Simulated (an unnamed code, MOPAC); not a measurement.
System: PNH, charge 1, multiplicity 1. SMILES: [NH+]#P
Geometry from a B3LYP-D3(BJ)/def2-TZVP (unnamed code) optimisation:
```xyz
3

N      0.0000     0.0000    -0.9047
P      0.0000     0.0000     0.5502
H      0.0000     0.0000    -1.9194
```
Charge +1, spin multiplicity 1.

Wanted: vertical electron affinity to the doublet, in eV. Set-up: spin-orbit terms left out; no dispersion term unless named; open shells spin-unrestricted; non-relativistic; each state is the SCF solution reached for its charge and spin. Ab initio and DFT rows: single points at B3LYP-D3(BJ) geometries (unnamed code). Semi-empirical rows: differences of heats of formation at the shared geometry for vertical values. Sets without +, aug- or the D of def2-TZVPD hold no diffuse functions, which anions need.

```tsv
species	coefficient	E at B3LYP/STO-3G (unnamed code), Eh	E at B3LYP/def2-TZVPD (unnamed code), Eh	heat of formation at MNDO (MOPAC), kcal/mol
charge 0, doublet	-1	-391.99158	-396.69203	37.35
charge 1, singlet	+1	-391.85652	-396.43207	209.76
```

 1 Eh = 27.2114 eV and 1 eV = 23.0605 kcal/mol.

Problem. Compute it at each level from the table.

Solution. 
- B3LYP/STO-3G: the sum of coefficient times E is 0.13506 Eh, or 3.675 eV. Result: 3.68 eV.
- B3LYP/def2-TZVPD: the sum of coefficient times E is 0.25996 Eh, or 7.074 eV. Result: 7.07 eV.
- MNDO: the sum of coefficient times heat of formation is 172.41 kcal/mol, or 7.48 eV.
